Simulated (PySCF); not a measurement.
Input for PySCF:
```python
from pyscf import gto, scf, dft

mol = gto.M(
    atom='''
B    -0.00000000   -0.00000000   -0.86212211
F     0.00000000    0.00000000    3.16111441
''',
    basis='aug-cc-pvdz',
    spin=2,
    verbose=4,
)

mf = dft.UKS(mol)
mf.xc = 'b3lyp'
mf.kernel()
mo_i, mo_e, stable_i, stable_e = mf.stability(internal=True, external=False, return_status=True, nroots=6, tol=1e-6)
print('internally stable:', stable_i, ' externally stable:', stable_e)
if not stable_i:
    umf = mf.copy()
    umf.scf_summary = {}
    umf.kernel(umf.make_rdm1(mo_i, mf.mo_occ))
mf.analyze()
```

Q: Give the dipole moment at the level B3LYP/aug-cc-pVDZ (PySCF).

A: 0.09 D

Q: What is the computed number of basis functions (B3LYP/aug-cc-pVDZ)?

A: 46

Q: Estimate the nuclear repulsion energy that B3LYP/aug-cc-pVDZ returns for this input.

A: 5.9189 Eh

Q: What is the computed <S^2> (B3LYP/aug-cc-pVDZ)?

A: 2.005

Q: Predict the total energy from B3LYP/aug-cc-pVDZ.

A: -124.401370 Ha

Q: Estimate the HOMO energy that B3LYP/aug-cc-pVDZ returns for this input.

A: -5.22 eV

These values belong to the state on which the SCF converged, which isn't shown to be the lowest.
